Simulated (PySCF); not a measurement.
## From computed data to an observable: entropy of an ideal gas

oxalic acid anion (C2H2O4), SMILES O=C(O)C(=O)O (connectivity only; charge and spin as stated), charge -1, multiplicity 2.

Geometry: TPSSh-D3(BJ)/def2-SVPD. The multiplicity is an assumed one; other spin states were not compared. One conformer was computed; it need not be the lowest.

PySCF with TPSSh-D3(BJ)/def2-SVPD gives the harmonic wavenumbers 135, 245, 374, 416, 434, 500, 550, 573, 600, 767, 993, 1179, 1253, 1322, 1550, 1762, 3762, 3762 cm⁻¹ and the rotational temperatures 0.2855, 0.1644, 0.1043 K. The molar mass is 90.03 g/mol, the symmetry number 2, the spin multiplicity 2.

Work out the entropy at 298.15 K and 1 atm in the rigid-rotor, harmonic-oscillator model.


Translation (Sackur–Tetrode at 1 atm): S = R[1.5 ln M + 2.5 ln T − 1.16487] = 164.9 J/(mol K).
Rotation: q = (√π/σ) T^1.5/√(θA θB θC) = 65200, S = R[ln q + 3/2] = 104.6 J/(mol K).
Vibration: with u = 1.4388 ν/T, each mode gives R[u/(e^u − 1) − ln(1 − e^−u)]:
| ν (cm⁻¹) | modes | u | S (J/(mol K)) |
|---|---|---|---|
| 135 | 1 | 0.65 | 12.02 |
| 245 | 1 | 1.18 | 7.39 |
| 374 | 1 | 1.80 | 4.45 |
| 416 | 1 | 2.01 | 3.79 |
| 434 | 1 | 2.09 | 3.54 |
| 500 | 1 | 2.41 | 2.75 |
| 550 | 1 | 2.65 | 2.28 |
| 573 | 1 | 2.77 | 2.09 |
| 600 | 1 | 2.90 | 1.88 |
| 767 | 1 | 3.70 | 0.99 |
| 993 | 1 | 4.79 | 0.40 |
| 1179 | 1 | 5.69 | 0.19 |
| 1253 | 1 | 6.05 | 0.14 |
| 1322 | 1 | 6.38 | 0.10 |
| 1550 | 1 | 7.48 | 0.04 |
| 1762 | 1 | 8.50 | 0.02 |
The stiffer modes add less than 0.005 each. Sum 42.1 J/(mol K).
Spin: R ln 2 = 5.8 J/(mol K).
Total 317.3 J/(mol K); the program's own thermochemistry gives 317.4. Translation makes up 52 % and vibration 13 %. Anharmonicity, hindered rotation and orbital degeneracy are left out.
